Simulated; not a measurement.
Ra+, configuration [Rn] 7s1.

Method: Dirac Kohn-Sham, PBEsol, spin-unpolarised, spherical densities, finite nucleus; Fermi nuclear charge, rms radius 5.7211 fm; computed with a radial shooting solver on a logarithmic mesh with Libxc functionals.

Energy parts (eV):
total: -681160.28
kinetic: 814944.19
electron-nucleus: -1740913.55
Hartree: 256645.61
exchange-correlation: -11836.53

Orbitals (lengths in bohr, moments of r in powers of bohr; r(max) is where P^2 peaks; r(90%) holds 90 % of the orbital's charge):
orbital,occ.,eigenvalue (eV),r(90%),<r^4>,r(max)
1s1/2,2,-103871.8,0.0269,2.480e-07,0.008787
2s1/2,2,-19076.48,0.0954,0.00003440,0.05192
2p1/2,2,-18383.60,0.0829,0.00001989,0.03743
2p3/2,4,-15310.25,0.0957,0.00003510,0.04586
3s1/2,2,-4735.226,0.232,0.001229,0.1463
3p1/2,2,-4417.291,0.224,0.001049,0.1357
3p3/2,4,-3717.802,0.248,0.001589,0.1525
3d3/2,4,-3200.211,0.223,0.001019,0.1177
3d5/2,6,-3055.084,0.229,0.001150,0.1222
4s1/2,2,-1165.245,0.493,0.02566,0.3266
4p1/2,2,-1023.469,0.498,0.02644,0.3229
4p3/2,4,-845.3011,0.548,0.03888,0.3562
4d3/2,4,-615.5445,0.561,0.04222,0.3450
4d5/2,6,-582.4386,0.577,0.04711,0.3548
4f5/2,6,-281.5914,0.602,0.05620,0.3058
4f7/2,8,-273.3598,0.610,0.05939,0.3101
5s1/2,2,-246.7436,1.04,0.5088,0.6899
5p1/2,2,-193.8875,1.10,0.6332,0.7140
5p3/2,4,-154.7085,1.21,0.9496,0.7868
5d3/2,4,-77.8136,1.44,1.848,0.8680
5d5/2,6,-72.2543,1.48,2.102,0.8934
6s1/2,2,-40.4377,2.39,14.33,1.520
6p1/2,2,-26.4248,2.76,25.32,1.687
6p3/2,4,-20.7223,3.13,41.85,1.894
7s1/2,1,-7.7003,6.15,616.8,3.827

The highest occupied level is 7s1/2 at -7.700 eV. Summed over all electrons, <r^2> = 79.07 bohr^2, which gives a Langevin (diamagnetic) susceptibility term of -62.6 x 10^-6 cm^3/mol.

Timing: the run behind this took 0.15 s (wall time) on one thread (processor not recorded).
